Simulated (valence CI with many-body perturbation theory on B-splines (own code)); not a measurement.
Level structure of Db89+

Computed by configuration interaction combined with many-body perturbation theory (CI+MBPT): six valence electrons over a frozen Dirac-Fock core [Ne], radial functions for each j: 9 s, 9 p, 8 d, 6 f, 3 g, 1 h, with the one-electron correlation potential Σ1 (screened to all orders), the two-electron term Σ2, the three-electron term Σ3, Breit, model QED; selected single and double excitations, second order for the rest, scaled by the run's own slope (own B-spline code, finite nucleus).

No measured spectrum was set against this ion. As an estimate, large intervals hold to a few tenths of a per cent, small ones and those within an open d or f shell to about a per cent. Among the levels kept, up to 1500 cm⁻¹ of a level comes from second order outside the variational space, and about a tenth of that is noise between levels of different J, which matters for small intervals.

Levels 1 to 45 of 53, with energies above the lowest level, (3s^2 3p1/2^2 3p3/2^2) J=2. "Leading %" is the weight of the configuration and term that name the level; weights of strongly mixed levels are sums over their largest components and can fall short, so below about 35 % the name and the second component can differ from the true leading terms, or belong to a minority configuration. In the jj column 3d3/2^4 stands for four electrons in 3d with j = 3/2. Lifetimes count E1, E2, E3, M1 and M2 decay at the calculated energies, and are blank where another channel may lead or the interval is too uncertain; long ones can be off by a factor of two.

```
No.  Configuration  Term  J  E (eV)  Leading %                        Leading jj  Lifetime
  1         3s²3p⁴    ³P  2     0.0         67      3s^2 3p1/2^2 3p3/2^2 (100 %)          
  2         3s²3p⁴    ¹S  0    31.5         66      3s^2 3p1/2^2 3p3/2^2 (100 %)   34.9 ms
  3       3s²3p³3d   ³D°  2   372.2         33  3s^2 3p1/2^2 3p3/2 3d3/2 (100 %)   42.9 ps
  4       3s²3p³3d   ³F°  3   386.0         27  3s^2 3p1/2^2 3p3/2 3d3/2 (100 %)    105 ps
  5       3s²3p³3d   ³D°  1   386.9         36  3s^2 3p1/2^2 3p3/2 3d3/2 (100 %)   19.2 ps
  6       3s²3p³3d   ³P°  0   387.5         66  3s^2 3p1/2^2 3p3/2 3d3/2 (100 %)    191 ms
  7      3s²3p²3d²    ³F  2   760.9         41      3s^2 3p1/2^2 3d3/2^2 (100 %)   14.5 ps
  8       3s²3p³3d   ³F°  4   778.6         52  3s^2 3p1/2^2 3p3/2 3d5/2 (100 %)   2.91 ns
  9       3s²3p³3d   ³D°  2   793.6         34  3s^2 3p1/2^2 3p3/2 3d5/2 (100 %)    719 fs
 10      3s²3p²3d²    ³P  0   802.4         59      3s^2 3p1/2^2 3d3/2^2 (100 %)   10.5 ps
 11       3s²3p³3d   ³D°  3   819.9         48  3s^2 3p1/2^2 3p3/2 3d5/2 (100 %)    267 fs
 12       3s²3p³3d   ³D°  1   839.1         31  3s^2 3p1/2^2 3p3/2 3d5/2 (100 %)    413 fs
 13      3s²3p²3d²    ³F  3  1177.0         34  3s^2 3p1/2^2 3d3/2 3d5/2 (100 %)    469 fs
 14      3s²3p²3d²    ³P  2  1193.9         23  3s^2 3p1/2^2 3d3/2 3d5/2 (100 %)    438 fs
 15      3s²3p²3d²    ¹G  4  1199.0         27  3s^2 3p1/2^2 3d3/2 3d5/2 (100 %)    431 fs
 16      3s²3p²3d²    ³P  1  1204.0         38  3s^2 3p1/2^2 3d3/2 3d5/2 (100 %)    420 fs
 17      3s²3p²3d²    ³F  4  1605.7         34      3s^2 3p1/2^2 3d5/2^2 (100 %)    238 fs
 18      3s²3p²3d²    ³P  2  1621.9         23      3s^2 3p1/2^2 3d5/2^2 (100 %)    216 fs
 19      3s²3p²3d²    ³P  0  1662.3         62      3s^2 3p1/2^2 3d5/2^2 (100 %)    199 fs
 20         3s²3p⁴    ³P  1  2054.3        100        3s^2 3p1/2 3p3/2^3 (100 %)   9.85 ps
 21         3s²3p⁴    ¹D  2  2067.0         67         3s^2 3p1/2 3p3/2^3 (99 %)   9.87 ps
 22          3s3p⁵   ³P°  2  2381.2         79         3s 3p1/2^2 3p3/2^3 (79 %)   54.4 fs
 23       3s²3p³3d   ⁵D°  1  2397.1         33   3s^2 3p1/2 3p3/2^2 3d3/2 (74 %)    152 fs
 24       3s²3p³3d   ³F°  2  2409.2         41   3s^2 3p1/2 3p3/2^2 3d3/2 (96 %)   4.09 ps
 25       3s²3p³3d   ⁵D°  0  2411.7         55  3s^2 3p1/2 3p3/2^2 3d3/2 (100 %)   8.79 ps
 26       3s²3p³3d   ³G°  3  2419.8         38  3s^2 3p1/2 3p3/2^2 3d3/2 (100 %)    864 fs
 27       3s²3p³3d   ³D°  1  2422.8         26   3s^2 3p1/2 3p3/2^2 3d3/2 (65 %)   72.2 fs
 28       3s²3p³3d   ³G°  4  2428.4         50  3s^2 3p1/2 3p3/2^2 3d3/2 (100 %)   47.4 ps
 29       3s²3p³3d   ³F°  2  2453.6         69   3s^2 3p1/2 3p3/2^2 3d3/2 (98 %)    250 fs
 30       3s²3p³3d   ³D°  3  2477.4         32   3s^2 3p1/2 3p3/2^2 3d3/2 (99 %)   14.0 fs
 31       3s²3p³3d   ³D°  2  2495.3         31   3s^2 3p1/2 3p3/2^2 3d3/2 (86 %)   8.39 fs
 32       3s²3p³3d   ³P°  1  2506.3         26   3s^2 3p1/2 3p3/2^2 3d3/2 (92 %)   10.7 fs
 33       3s²3p³3d   ³D°  1  2530.1         23   3s^2 3p1/2 3p3/2^2 3d3/2 (67 %)   5.11 fs
 34        3s3p⁴3d    ⁵D  2  2731.0         30   3s 3p1/2^2 3p3/2^2 3d3/2 (93 %)    130 fs
 35        3s3p⁴3d    ⁵P  1  2736.6         35   3s 3p1/2^2 3p3/2^2 3d3/2 (93 %)   94.4 fs
 36        3s3p⁴3d    ⁵D  3  2746.6         28   3s 3p1/2^2 3p3/2^2 3d3/2 (96 %)   83.0 fs
 37        3s3p⁴3d    ³F  4  2752.0         37   3s 3p1/2^2 3p3/2^2 3d3/2 (92 %)   83.3 fs
 38        3s3p⁴3d    ³D  1  2771.6         14   3s 3p1/2^2 3p3/2^2 3d3/2 (59 %)   64.2 fs
 39      3s²3p²3d²    ⁵G  2  2775.5         20   3s^2 3p1/2 3p3/2 3d3/2^2 (70 %)    189 fs
 40        3s3p⁴3d    ³D  1  2788.2         31   3s^2 3p1/2 3p3/2 3d3/2^2 (50 %)    129 fs
 41      3s²3p²3d²    ³G  3  2789.7         18   3s^2 3p1/2 3p3/2 3d3/2^2 (53 %)   61.8 fs
 42        3s3p⁴3d    ³P  0  2790.1         53   3s 3p1/2^2 3p3/2^2 3d3/2 (70 %)   54.7 fs
 43        3s3p⁴3d    ³D  2  2802.8         28   3s 3p1/2^2 3p3/2^2 3d3/2 (80 %)   49.2 fs
 44       3s²3p³3d   ⁵D°  4  2809.7         54  3s^2 3p1/2 3p3/2^2 3d5/2 (100 %)   13.9 ps
 45       3s²3p³3d   ³D°  3  2810.5         53  3s^2 3p1/2 3p3/2^2 3d5/2 (100 %)   11.9 ps
```

The ionisation energy to 3s²3p³ ²P°3/2 of the next ion comes out as 13695 eV (NIST: 13700 ± 300 eV (theoretical)). All 53 levels together are meant to be complete up to 2856.4 eV.

The run behind this took 5.5 min on one thread of Intel Xeon at 2.3 GHz. The host was shared with other jobs, which can slow a run.
